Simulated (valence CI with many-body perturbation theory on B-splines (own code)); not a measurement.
## Db III: E2, M1 decay

Level of theory: relativistic CI+MBPT: three valence electrons over a frozen Dirac-Fock core [Rn] 5f14, a basis of 9 s, 9 p, 10 d, 8 f, 5 g, 3 h, 1 i functions for each j, with the one-electron correlation potential Σ1, the two-electron term Σ2, the three-electron term Σ3, Breit, model QED; selected CI, second order for the rest, scaled by the run's own slope (own B-spline code, finite nucleus).

No measured levels were compared; by estimate terms of the open shell hold to 2 to 4 % of their energy, and close levels can change places; different configurations can be misplaced against each other by 1,000 to 8,000 cm⁻¹. Core correlation moves these levels by up to 11000 cm⁻¹, and in measured spectra 5 to 20 % of such shifts remained as error; rates that hang on mixing are uncertain with them.

Lines 1 to 50 of 117 in falling wavelength, among levels below 9.204 eV, chosen from the decays that carry over 1 % of a level's rate. Wavelengths and rates use the calculated energies, so an error of 2000 cm⁻¹ moves a line at 24420 Å by 49 % and its rate by three times that or more. Electric multipoles are in the length gauge, E1 and E2 with the static RPA response of the core. Weak lines are less certain than strong ones. Lines between different terms over intervals too small for the method are left out, as are lines whose strength nearly cancels. Branching is blank where the lifetime is uncertain.

Levels are named by their leading jj configuration (3d3/2^4 stands for four electrons in 3d with j = 3/2), which in mixed levels can hold well under half, so a name can repeat and another be missing. Letters in brackets count levels of one name in rising energy.

```
λ vac (Å)                       Upper                       Lower  Type   A (s⁻¹)  Branch %
    29090       (6d3/2^2 6d5/2) J=7/2       (6d3/2^2 6d5/2) J=5/2    M1  5.16e-01       7.9
    24420      (6d3/2^2 7s) J=3/2 [b]      (6d3/2^2 7s) J=3/2 [a]    M1  2.08e-01     100.0
    24070          (6d3/2^2 7s) J=5/2      (6d3/2^2 7s) J=3/2 [a]    M1  1.23e+00     100.0
    23350      (6d3/2 6d5/2 7s) J=1/2             (6d3/2^3) J=3/2    M1  2.48e-01       3.4
    23030       (6d3/2^2 6d5/2) J=7/2  (6d3/2 6d5/2 7s) J=5/2 [b]    M1  4.75e-01       7.2
    20930      (6d3/2 6d5/2 7s) J=3/2          (6d3/2^2 7s) J=1/2    M1  1.89e+00      41.2
    19880       (6d3/2^2 6d5/2) J=3/2             (6d3/2^3) J=3/2    M1  1.57e+00          
    19530      (6d3/2 6d5/2 7s) J=1/2          (6d3/2^2 7s) J=1/2    M1  1.36e+00      18.8
    19500      (6d3/2 6d5/2 7s) J=9/2  (6d3/2 6d5/2 7s) J=7/2 [a]    M1  3.00e+00      99.8
    17860   (6d3/2^2 6d5/2) J=9/2 [b]       (6d3/2^2 6d5/2) J=7/2    M1  1.24e+00       7.9
    17630  (6d3/2 6d5/2 7s) J=7/2 [b]      (6d3/2 6d5/2 7s) J=9/2    M1  3.53e-01      11.9
    17280  (6d3/2 6d5/2 7s) J=5/2 [b]             (6d3/2^3) J=3/2    M1  8.30e-01          
    16070       (6d3/2^2 6d5/2) J=7/2  (6d3/2 6d5/2 7s) J=5/2 [a]    M1  1.37e+00      20.9
    15150          (6d5/2 7s^2) J=5/2          (6d3/2^2 7s) J=5/2    M1  4.16e-01       7.0
    15010          (6d5/2 7s^2) J=5/2      (6d3/2^2 7s) J=3/2 [b]    M1  5.32e+00      90.1
    14950       (6d3/2^2 6d5/2) J=5/2             (6d3/2^3) J=3/2    M1  6.04e+00          
    14030  (6d3/2 6d5/2 7s) J=7/2 [a]          (6d3/2^2 7s) J=5/2    M1  9.97e+00     100.0
    13840  (6d3/2 6d5/2 7s) J=5/2 [a]  (6d3/2 6d5/2 7s) J=7/2 [a]    M1  8.95e-01       3.7
    13410   (6d3/2 6d5/2^2) J=7/2 [a]  (6d3/2 6d5/2 7s) J=7/2 [b]    M1  2.28e+00       8.8
    12840      (6d3/2 6d5/2 7s) J=3/2          (6d5/2 7s^2) J=5/2    M1  7.27e-01      15.9
    12750   (6d3/2^2 6d5/2) J=9/2 [a]      (6d3/2 6d5/2 7s) J=9/2    M1  1.60e+00      20.8
    12440      (6d5/2^2 7s) J=3/2 [a]       (6d3/2^2 6d5/2) J=3/2    M1  2.84e+00       8.9
    12120   (6d3/2 6d5/2^2) J=7/2 [a]       (6d3/2^2 6d5/2) J=5/2    M1  9.62e+00      37.2
    12020       (6d3/2^2 6d5/2) J=7/2      (6d3/2 6d5/2 7s) J=9/2    M1  2.77e-01       4.2
    11380      (6d5/2^2 7s) J=3/2 [a]      (6d3/2 6d5/2 7s) J=1/2    M1  1.76e+00       5.5
    11000          (6d5/2^2 7s) J=5/2       (6d3/2^2 6d5/2) J=5/2    M1  1.98e+00       7.1
    10960      (6d5/2^2 7s) J=3/2 [a]      (6d3/2 6d5/2 7s) J=3/2    M1  1.76e+00       5.5
    10910      (6d5/2^2 7s) J=3/2 [a]  (6d3/2 6d5/2 7s) J=5/2 [a]    M1  1.02e+00       3.2
    10410          (6d3/2^2 7s) J=1/2          (6d3/2^2 7s) J=5/2    E2  4.96e-02      34.1
    10380  (6d3/2 6d5/2 7s) J=5/2 [b]          (6d5/2 7s^2) J=5/2    M1  6.90e-01          
    10340          (6d3/2^2 7s) J=1/2      (6d3/2^2 7s) J=3/2 [b]    E2  7.70e-02      52.9
    10340          (6d3/2^2 7s) J=1/2      (6d3/2^2 7s) J=3/2 [b]    M1  6.97e-03       4.8
    10250       (6d3/2 6d5/2^2) J=9/2   (6d3/2^2 6d5/2) J=9/2 [a]    M1  6.71e+00      41.1
    10010          (6d5/2^2 7s) J=5/2  (6d3/2 6d5/2 7s) J=5/2 [b]    M1  6.62e+00      23.9
     9573             (6d3/2^3) J=3/2          (6d3/2^2 7s) J=5/2    E2  1.87e-01      22.7
     9573             (6d3/2^3) J=3/2          (6d3/2^2 7s) J=5/2    M1  1.01e-01      12.2
     9518             (6d3/2^3) J=3/2      (6d3/2^2 7s) J=3/2 [b]    M1  1.83e-01      22.2
     9518             (6d3/2^3) J=3/2      (6d3/2^2 7s) J=3/2 [b]    E2  9.91e-02      12.1
     9493       (6d3/2^2 6d5/2) J=5/2          (6d5/2 7s^2) J=5/2    M1  4.90e-01          
     9302          (6d5/2^2 7s) J=5/2       (6d3/2^2 6d5/2) J=3/2    M1  2.63e+00       9.5
     9297          (6d5/2 7s^2) J=5/2      (6d3/2^2 7s) J=3/2 [a]    M1  1.70e-01       2.9
     9260  (6d3/2 6d5/2 7s) J=7/2 [b]  (6d3/2 6d5/2 7s) J=7/2 [a]    M1  2.32e-01       7.8
     9063   (6d3/2 6d5/2^2) J=7/2 [a]  (6d3/2 6d5/2 7s) J=5/2 [a]    M1  2.65e+00      10.3
     8830  (6d3/2 6d5/2 7s) J=7/2 [b]          (6d5/2 7s^2) J=5/2    M1  3.50e-02       1.2
     8712       (6d3/2^2 6d5/2) J=1/2       (6d3/2^2 6d5/2) J=3/2    M1  1.16e+00       3.9
     8447          (6d5/2^2 7s) J=5/2      (6d3/2 6d5/2 7s) J=3/2    M1  3.73e+00      13.5
     8180       (6d3/2^2 6d5/2) J=1/2      (6d3/2 6d5/2 7s) J=1/2    M1  3.94e+00      13.4
     7958       (6d3/2^2 6d5/2) J=1/2      (6d3/2 6d5/2 7s) J=3/2    M1  7.63e-01       2.6
     7711   (6d3/2^2 6d5/2) J=9/2 [a]  (6d3/2 6d5/2 7s) J=7/2 [a]    M1  5.36e+00      69.8
     7652      (6d5/2^2 7s) J=3/2 [a]             (6d3/2^3) J=3/2    M1  3.68e+00      11.6
```

The run behind this took 3.9 min (wall time) on one thread of Intel Xeon at 2.3 GHz. The host was shared with other jobs.
